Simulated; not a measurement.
A set of 12 reactions (group exchange), with CCSD(T)/CBS values in kJ/mol:

| reaction | ΔE |
| --- | --- |
| `N[SiH](C=O)CCl` + SiH₄ → `N[SiH]([SiH3])CCl` + `C=O` | -5.0 |
| `[SiH3]N[SiH2][SeH]` + `CC=N` → `C[SiH2]N[SiH3]` + `N=C[SeH]` | 75.8 |
| `C[Si](F)(F)[O][AlH2]` + `CC(C)S` → `C[C](C)([AlH2])S` + `C[Si](O)(F)F` | 186.3 |
| `[Cl][In]([Cl])[SeH]` + CH₄ → `[CH3][In]([Cl])[SeH]` + HCl | 121.3 |
| `C=[CH][GaH2]` + `O[SiH2]N[SiH3]` → `C=C[SiH2]N[SiH2]O` + `[GaH3]` | -0.2 |
| `COB(N)O[SiH3]` + `CN1CSC1` → `[SiH3]N1CSC1` + `COB(N)OC` | 89.8 |
| `N#CCC#N` + `CC` → `CCCC#N` + `C#N` | -10.4 |
| `BNC[TeH]` + `BSC` → `CSB[TeH]` + `BNC` | -91.3 |
| `[SiH3][SiH2][GeH2][GeH2][SiH2][GeH3]` + BH₃ → `[BH2][GeH2][SiH2][SiH3]` + `[GeH3][SiH2][GeH3]` | 48.3 |
| `O=CB[SiH3]` + `C[Se]C(C)=O` → `C[Se]B[SiH3]` + `CC(=O)C=O` | -111.0 |
| `[CH3][AlH][Se]C` + `[F][GaH][F]` → `C[Se][Ga]([F])[F]` + `[CH3][AlH2]` | 31.9 |
| `C[N](C)[Mg][SH]` + CH₄ → `[CH3][Mg][N](C)C` + H₂S | 151.3 |

Calculated with an electronic-structure code (gas phase, PBE0-D4/def2-TZVP geometries, no zero-point term in ΔE). CCSD(T)/CBS is the MP2 limit (def2-TZVPP, def2-QZVPP) plus CCSD(T) − MP2 in def2-TZVPP, frozen cores. This one scheme is used for every species. DFT in def2-TZVPP. B3LYP here is the variant with VWN-RPA as its local correlation; programs differ in this. def2 core potentials past Kr. For Ga, Ge, In, Mg, Se, Te outer-core shells are correlated without core-valence functions, which leaves a few kJ/mol of doubt a bond. Scalar relativity is left out up to krypton. One conformer a species, not always the lowest.

Q: Give the mean, mean absolute and largest difference (level minus CCSD(T)/CBS, kJ/mol) for: PBE-D4, r2SCAN-D4, PBE0-D4, B3LYP-D4, ωB97M-V, B2PLYP, PBE, r2SCAN, PBE0, B3LYP, HF/def2-TZVPP, CCSD(T)/def2-TZVPP, HF/def2-QZVPP, MP2/def2-QZVPP. (An estimate is asked.)

A: The calculation gave: 
| level | mean | mean absolute | largest |
| --- | --- | --- | --- |
| PBE-D4 | -2.0 | 8.0 | 25.2 |
| r2SCAN-D4 | 1.0 | 5.8 | 20.1 |
| PBE0-D4 | -1.5 | 5.0 | -10.2 |
| B3LYP-D4 | 1.5 | 5.3 | 14.1 |
| ωB97M-V | 0.1 | 3.2 | -7.8 |
| B2PLYP | 1.4 | 4.7 | -8.2 |
| PBE | -2.3 | 8.4 | 23.7 |
| r2SCAN | 0.9 | 6.1 | 19.7 |
| PBE0 | -1.8 | 5.5 | -14.7 |
| B3LYP | 1.1 | 7.3 | -18.1 |
| HF/def2-TZVPP | 4.7 | 11.0 | 30.9 |
| CCSD(T)/def2-TZVPP | -0.8 | 1.5 | -4.7 |
| HF/def2-QZVPP | 5.0 | 11.2 | 33.1 |
| MP2/def2-QZVPP | 1.2 | 2.5 | 7.5 |

The largest T1 diagnostic in the set is 0.021, for `O=CB[SiH3]` (customary mark 0.02).

CCSD(T)/CBS is a level of theory with its own doubt, and the functionals carry their triple-zeta basis error, so these figures describe this set and don't rank the functionals.

Wall-clock times of runs on species here (2 to 20 atoms): PBE-D4/def2-TZVPP single point (47 runs), 0.2 to 8 s each on 2 to 8 threads, plus one NVIDIA H100 GPU for 4 of the runs; B3LYP-D4/def2-TZVPP single point (47 runs), 0.25 to 8.5 s each on 2 to 8 threads, plus one NVIDIA H100 GPU for 4 of the runs; MP2/def2-QZVPP single point (36 runs), 4.6 to 43 s each on 2 to 8 threads, plus one NVIDIA H100 GPU for 4 of the runs; CCSD(T)/def2-TZVPP single point (47 runs), 0.25 s to 16 min each on 2 to 8 threads, plus one NVIDIA H100 GPU for 4 of the runs. They ran on various AMD EPYC, Arm Neoverse and Intel Xeon processors (where recorded). Some hosts and some GPUs were shared, and the program was a development build.
